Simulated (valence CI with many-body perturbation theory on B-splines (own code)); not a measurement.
Results of a calculation; reference values are marked as such.
Ts¹⁴⁺ in three bases

Level of theory: configuration interaction combined with many-body perturbation theory (CI+MBPT): three valence electrons over a frozen Dirac-Fock core [Rn] 5f14, radial functions for each j: 7 s, 7 p, 8 d, 6 f, 4 g, 1 h, with the one-electron correlation potential Σ1 (screened to all orders), the two-electron term Σ2, the three-electron term Σ3, Breit, model QED; selected single and double excitations, second order for the rest, scaled by the run's own slope (own B-spline code, finite nucleus).

No measured levels were compared; by estimate terms of the open shell hold to 2 to 4 % of their energy, and close levels can change places. The list stops below the first excitations out of the core. The start configuration was taken from a lighter ion of the sequence.

The reference run has the lowest level (6d3/2^3) J=3/2 and an ionisation energy of 248.766 eV. Its largest variational space holds 6827 state functions.

Levels are named by their leading jj configuration (3d3/2^4 stands for four electrons in 3d with j = 3/2), which in mixed levels can hold well under half, so a name can repeat and another be missing. Letters in brackets count levels of one name in rising energy.

Changed runs:
A. basis 6 s, 6 p, 5 d, 5 f, 1 g
B. basis 5 s, 5 p, 4 d, 4 f

Excitation energies of the reference run in cm⁻¹, and shifts in cm⁻¹:

```csv
Level,Reference,A,B
(6d3/2^2 6d5/2) J=5/2 [a],59174,-161,-473
(6d3/2^2 6d5/2) J=3/2,65640,-100,-53
(6d3/2^2 6d5/2) J=7/2,71365,-18,+311
(6d3/2^2 6d5/2) J=1/2,71538,-55,+191
(6d3/2^2 6d5/2) J=9/2,72200,+45,+666
(6d3/2^2 6d5/2) J=5/2 [b],97745,+142,+995
(6d3/2 6d5/2^2) J=7/2 [a],129331,-132,-178
(6d3/2 6d5/2^2) J=9/2,135043,-86,+161
(6d3/2 6d5/2^2) J=3/2 [a],139547,-65,+32
(6d3/2 6d5/2^2) J=1/2,141607,-51,+277
(6d3/2 6d5/2^2) J=5/2 [a],144881,-24,+483
(6d3/2 6d5/2^2) J=11/2,146476,+78,+1136
Ionisation energy (eV),248.766,-0.045,-0.115
```

Timing: 3 timed runs behind this took 73 to 88 s of wall time each, on one thread of Arm Neoverse V1. The hosts were shared with other jobs, which can slow a run.
